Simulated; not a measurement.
Consider the substitution at a C–C bond: `C#C/C=C/F` + `CN[SiH2]F` → `C#CN(C)[SiH2]F` + `C=CF`.

Gas-phase electronic energies from the program, PBE0-D4/def2-TZVP geometries. CCSD(T)/CBS adds triple-zeta CCSD(T) − MP2 to the extrapolated MP2 energy (def2 sets, frozen cores). Functionals use def2-TZVPP. B3LYP here is the variant with VWN-RPA as its local correlation; programs differ in this. One conformer a species, not always the lowest.

```tsv
level	ΔE (kJ/mol)	difference from CCSD(T)/CBS
PBE-D4	38.1	-0.9
PBE0-D4	36.9	-2.1
ωB97X-V	33.8	-5.2
ωB97M-V	35.5	-3.5
B2PLYP	39.2	0.2
PBE	41.1	2.1
B3LYP	40.4	1.4
HF/def2-TZVPP	35.9	-3.1
MP2/def2-TZVPP	38.5	-0.5
SCS-MP2/def2-TZVPP	38.3	-0.7
CCSD/def2-TZVPP	37.0	-2.0
CCSD(T)/def2-TZVPP	37.5	-1.5
HF/def2-QZVPP	35.8	-3.2
SCS-MP2/def2-QZVPP	39.2	0.2
MP2/CBS(def2)	40.0	1.0
CCSD/CBS(def2)	38.5	-0.5
CCSD(T)/CBS	39.0	0
```

Largest T1 diagnostic among the species: 0.013.

The D4 term adds −4.8 kJ/mol with B3LYP and −2.7 kJ/mol with PBE0; it sums over pairs of atoms, weighted by their polarisabilities, and B3LYP, whose exchange is more repulsive, gets the larger term.

CCSD(T)/CBS has its own doubt, a few kJ/mol and more with outer-core shells, so smaller differences from it don't rank the levels.

Wall times of runs on species here (6 to 12 atoms): PBE-D4/def2-TZVPP single point (4 runs), 1.1 to 3.2 s each on 2 to 4 threads; PBE0-D4/def2-TZVP vibrational analysis (3 runs), 30 s to 3.2 min each on 2 threads. They ran on various AMD EPYC and Arm Neoverse processors (where recorded). Some hosts were shared with other jobs. The program was a development build.
